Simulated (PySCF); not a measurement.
Isomers C$_{5}$H$_{5}$FO$_{2}$:

A. SMILES C1C(=C(C(=O)O)F)C1
B. `O=C1OCC=C1CF`
C. `O=CC1=C(F)OCC1`

Spectrum 1. 1H NMR (300 MHz, computed): δ 10.11 (m, 1H), 4.69 (m, 2H), 3.13 (m, 2H). 13C{1H} NMR (computed): δ 183.4 (CH), 180.4 (C), 95.2 (C), 70.4 (CH2), 29.4 (CH2).

Spectrum 2. 1H NMR (300 MHz, computed): δ 7.39 (m, 1H), 5.66 (m, 2H), 5.03 (m, 2H). 13C{1H} NMR (computed): δ 174.3 (C), 150.7 (CH), 142.2 (C), 84.3 (CH2), 73.9 (CH2).

Spectrum 3. 1H NMR (300 MHz, computed): δ 6.37 (br s, 1H), 1.70 (m, 2H), 1.48 (m, 2H). 13C{1H} NMR (computed): δ 166.3 (C), 150.1 (C), 127.0 (C), 8.9 (CH2), 7.0 (CH2).

- shieldings: GIAO PBE0/pcSseg-1
- geometry: GFN2-xTB
- code: PySCF 2.14
- relativity neglected, no solvent model, one conformer, averaged over atoms made equivalent by symmetry, fast rotation or ring inversion

Referencing at the same level of theory: 1H (σ = 31.72 ppm) and 13C (σ = 186.93 ppm) against TMS. Splittings of carbon signals by F and P are missing where no couplings were computed. Where no couplings were computed, multiplicities follow the n + 1 count of equivalent neighbours, and m marks all less simple cases (inequivalent or close neighbours, rings, F or P nearby). Acid and N–H amide carbonyl carbons lie up to 10 ppm further downfield in solution (hydrogen bonding). Shifts are as computed. Against solution values, carbons near 30 ppm lie about +3 ppm off and those near 130 ppm about +5 ppm. Of 1211 compounds with measured shifts, 218 miss one by over three times the rms of a fit or turn the order of signals round; such compounds aren't used in these exercises. OH and NH positions are gas-phase values without hydrogen bonding to other molecules.

Task: Which spectrum belongs to which compound?

Result: 1–C, 2–B, 3–A.

- Spectrum 1 (C): 5 13C signals; δC 183.4 is an aldehyde carbonyl carbon; δC 180.4 is an alkene carbon bearing oxygen.
- Spectrum 2 (B): 5 13C signals; δC 174.3 is an ester carbonyl carbon; δC 150.7 is a β carbon of a C=C–C=O unit.
- Spectrum 3 (A): 5 13C signals; δC 166.3 is a carboxylic acid carbon; δC 150.1 is an α carbon of a C=C–C=O unit.

Timing: 3 timed runs behind this (PBE0/pcSseg-1 NMR shielding; inputs of 13 atoms) took 18 to 28 s of wall time each, on one thread of Arm Neoverse V1 (where recorded). Some hosts were shared, so the times are rough.
